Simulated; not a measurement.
Program: an electronic-structure code.

Input:

```yaml
accuracy: low
crystal:
  lattice:
    - [5.48, 0.0, 0.0]
    - [-4.11, 7.118729, 0.0]
    - [0.0, 0.0, 4.32646]
  atoms:
    - { symbol: Os, position: [-0.00167504, 0.00552175, -0.00462109] }
    - { symbol: Os, position: [0.1657215, 0.21208435, 0.51212456] }
    - { symbol: Os, position: [0.00061471, 0.33503126, -0.00077459] }
    - { symbol: Os, position: [0.17656339, 0.55627516, 0.49932208] }
    - { symbol: Os, position: [-0.00697269, 0.67714512, 0.01592971] }
    - { symbol: Os, position: [0.16659776, 0.88709975, 0.49778892] }
    - { symbol: Os, position: [0.50406951, -0.00376955, -0.00111564] }
    - { symbol: Os, position: [0.66948823, 0.21468158, 0.48844084] }
    - { symbol: Os, position: [0.48213266, 0.33276044, 0.01305762] }
    - { symbol: Os, position: [0.67867281, 0.56223285, 0.50873283] }
    - { symbol: Os, position: [0.50519502, 0.67032332, -0.02426107] }
    - { symbol: Os, position: [0.66107472, 0.88372769, 0.49364338] }
    - { symbol: H, position: [0.78738788, 0.46084511, 0.80013244] }
basis:
  ecutwfc: 420.0
kpoints:
  mp_grid: { grid: [4, 3, 4] }
hamiltonian:
  xc: pbe
scf:
  occupations: { method: fermi_dirac, width: 0.15 }
  lower_state_search: "off"
  max_iter: 3
md:
  timestep: 0.5
  n_steps: 25
  ensemble: nve
  temperature: 840.0
  initial_velocities: maxwell_boltzmann
  seed: 909760
```

Run as:

```bash
$ dft run input.yaml --threads 4 --pin off --max-ram 10240MiB --backend cpu --events-out ev --progress --plain --runs-dir out
```

Question: Does this input run?

Answer: The calculation stopped without meeting its thresholds.

```
[...]
Error: did not converge after 3 iterations: dr2 = 6.07e-4 (threshold 1.30e-8), under the density mixer `msr1`, which `scf.mixing.algorithm: auto` chose by the deck's other keys (type `scf.mixing.algorithm: msr1` to keep it); raise `scf.max_iter`, which need not help a stalled SCF, or adjust the mixing (`scf.mixing`) or, under a smearing, its width (`scf.occupations.width`, in either direction: another width is another result); this run sums exchange and correlation on more points than the dense …
```

Run time: the run behind this (13 atoms in its input, 3 SCF iterations) lasted 3.3 s of wall time on 4 threads of Intel Xeon Platinum 8488C (Sapphire Rapids), with a peak memory of 0.92 GiB. The host was shared, so the time is rough. The program was a development build.
